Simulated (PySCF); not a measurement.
Cartesian coordinates in Å; atom numbers follow the order of the lines, from 1:
```xyz
14

Zn    0.980    0.044    1.114
H     2.015    0.108    2.255
O     0.878   -0.493   -0.751
C     1.874   -0.933   -1.622
Zn   -0.993   -0.099   -1.089
H    -2.020   -0.170   -2.237
O    -0.900    0.404    0.785
C    -1.872    0.954    1.620
H     1.461   -1.601   -2.399
H     2.656   -1.500   -1.085
H     2.373   -0.093   -2.142
H    -2.879    0.571    1.371
H    -1.680    0.704    2.679
H    -1.912    2.058    1.543
```

[PySCF 2.14: PBE0-D3(BJ)/def2-SVP geometry; shielding tensors at B3LYP/pcSseg-1 (pcSseg-2 on Zn) (GIAO); isolated molecule; no relativistic terms; equivalent nuclei averaged; one computed conformer]

Scale: TMS for ¹³C (179.24 ppm), ¹H (31.38 ppm); H2O for ¹⁷O (334.04 ppm) (reference shieldings calculated alike).

```json
{"atoms": "C4/C8", "nucleus": "¹³C", "count": "2", "δ (ppm)": "58.0"}
{"atoms": "O3/O7", "nucleus": "¹⁷O", "count": "2", "δ (ppm)": "?"}
{"atoms": "H2/H6", "nucleus": "¹H", "count": "2", "δ (ppm)": "?"}
{"atoms": "H9/H10/H11/H12/H13/H14", "nucleus": "¹H", "count": "6", "δ (ppm)": "3.84"}
```

Question: Estimate the values marked ?.

Answer: 
- H2/H6: 4.03 ppm, hydrogen on a Zn bonded to 2 O
- O3/O7: 22.5 ppm, oxygen bonded to C, 2 Zn

Shifts are as computed, not scaled to solution data. Of 1309 compounds with measured shifts, 239 miss one by over three times the rms of a fit or turn the order of signals round; such compounds aren't used in these exercises. Experimental scales use liquid or dissolved standards, which lie at an offset from isolated H2O (liquid H2O: subtract about 36 ppm).

Run time: the B3LYP/pcSseg-1 Zn:pcSseg-2 NMR shielding run behind this (14 atoms in its input) took 1.9 min of wall time on one thread of Intel Xeon at 2.5 GHz, with a peak memory of 1.4 GiB. The host was shared with other jobs, which can slow a run.
